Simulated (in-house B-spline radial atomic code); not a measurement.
Ionising Am⁺ with different functionals

Computed with a radial B-spline atomic code at the basis-set limit: scalar-relativistic (spin-free X2C) Hamiltonian, Fermi nucleus of rms radius 5.9048 fm, spin-polarised at highest spin, spherical fractional occupations for the functionals, and exact exchange of hybrids averaged over the configuration. The ionisation energy is the difference of two self-consistent energies, [Rn] 5f7 7s1 → [Rn] 5f7, without Breit or QED terms; ε is the level of the shell that loses the electron (its least bound occupied spin orbital). There is no spin-orbit coupling in this Hamiltonian.

```
   method                    rung  ΔSCF (eV)  -ε(7s) (eV)
     PBE0           global hybrid          ?            ?
    B3LYP           global hybrid      12.10         9.87
    TPSSh           global hybrid      11.77         9.44
BHandHLYP           global hybrid          ?            ?
  r2SCAN0           global hybrid      11.77        10.00
    B97-1           global hybrid      11.61         9.50
    HSE06  range-separated hybrid      11.96         9.61
    wB97X  range-separated hybrid      11.38        11.34
CAM-B3LYP  range-separated hybrid      11.98        10.89
  LC-wPBE  range-separated hybrid      11.63        11.69
```

Problem. What does PBE0 give?

Solution. ΔSCF 11.92 eV, and -ε(7s) = 9.91 eV.

Problem. What does BHandHLYP give?

Solution. ΔSCF 11.69 eV, and -ε(7s) = 10.30 eV.

Problem. Among the functionals, which spreads more, the ΔSCF values or the orbital energies?

Solution. The orbital energies: ΔSCF values span about 0.72 eV and the orbital energies 2.25 eV.

Problem. How do they compare with the NIST value?

Solution. NIST lists 11.7 eV ± 0.4 (semi-empirical, ground level to ground level). Errors run from -0.32 to +0.40 eV; all lie within about twice that uncertainty, so the table can't rank the methods.

Timing: 10 timed runs behind this took 1.5 to 13 s of wall time each (median 1.9 s), on one thread (processor not recorded).
